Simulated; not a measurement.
Species: Ta III. Configuration: [Xe] 4f14 5d1 5f2 (not the ground configuration). Method: Dirac Kohn-Sham, PBE, spin-unpolarised, spherical densities, finite nucleus; open shells are shared between the two j in proportion to 2j + 1; Fermi nuclear charge, rms radius 5.3507 fm; computed with a radial shooting solver on a logarithmic mesh with Libxc functionals.

Spin-orbit splittings of the eigenvalues, e(l+1/2) - e(l-1/2), with zeta = 2 splitting/(2l+1) and mean radii in bohr:

| shell | occ. | splitting (eV) | zeta (eV) | <r> j=l-1/2 | <r> j=l+1/2 |
|---|---|---|---|---|---|
| 2p | 6 | 1270 | 846.8 | 0.06487 | 0.07271 |
| 3p | 6 | 273.5 | 182.3 | 0.1942 | 0.2088 |
| 3d | 10 | 59.57 | 23.83 | 0.1829 | 0.1874 |
| 4p | 6 | 62.94 | 41.96 | 0.4645 | 0.4976 |
| 4d | 10 | 11.56 | 4.625 | 0.5165 | 0.5280 |
| 4f | 14 | 1.990 | 0.5685 | 0.6298 | 0.6401 |
| 5p | 6 | 9.128 | 6.086 | 1.199 | 1.294 |
| 5d | 1 | 0.9108 | 0.3643 | 1.748 | 1.790 |
| 5f | 2 | 0.01705 | 0.004870 | 4.623 | 4.639 |

Run time: the run behind this needed 0.21 s (wall time) on one thread (processor not recorded).
